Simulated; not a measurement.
Correlation energies from several functionals, in hartree. Species: Hg [Hg]; La3+ [Xe]; Ra2+ [Rn]; C4+ [He]; Ir4+ [Xe] 4f14 5d5. Calculated with a radial shooting solver on a logarithmic mesh with Libxc functionals: non-relativistic Kohn-Sham, exchange-only LDA, spin-polarised, spherical densities, point nucleus. Every spin shell is full or empty, so the densities are truly spherical. Functionals are evaluated on that one density, not self-consistently.

functional,Hg,La3+,Ra2+,C4+,Ir4+
PW92,-8.3188,-5.3497,-9.1233,-0.17243,-7.7134
PZ,-8.3257,-5.3505,-9.1343,-0.17183,-7.7130
Wigner,-4.3252,-2.9081,-4.6654,-0.10703,-3.8756
Chachiyo,-8.2271,-5.2831,-9.0273,-0.16940,-7.6256
PBE,-4.8986,-2.9990,-5.3921,-0.046873,-4.5008
LYP,-4.3429,-2.8130,-4.7180,-0.050183,-3.9831
P86,-5.5063,-3.4029,-6.0592,-0.057985,-5.0533
OP (B88),-4.2538,-2.7415,-4.6345,-0.071515,-3.9037
TPSS,-4.8970,-3.0007,-5.3896,-0.047858,-4.4969
revTPSS,-4.9400,-3.0336,-5.4333,-0.050133,-4.5317
SCAN,-4.9435,-2.9912,-5.4162,-0.042841,-4.5300
r2SCAN,-4.9593,-3.0109,-5.4372,-0.042841,-4.5447
B95,-6.0705,-3.7016,-6.7257,-0.063787,-5.6018
Tao-Mo,-4.7892,-2.9029,-5.2748,-0.032541,-4.3980

Time and hardware: 5 timed runs behind this took 0.04 to 0.21 s of wall time each (median 0.19 s), on one thread (processor not recorded).
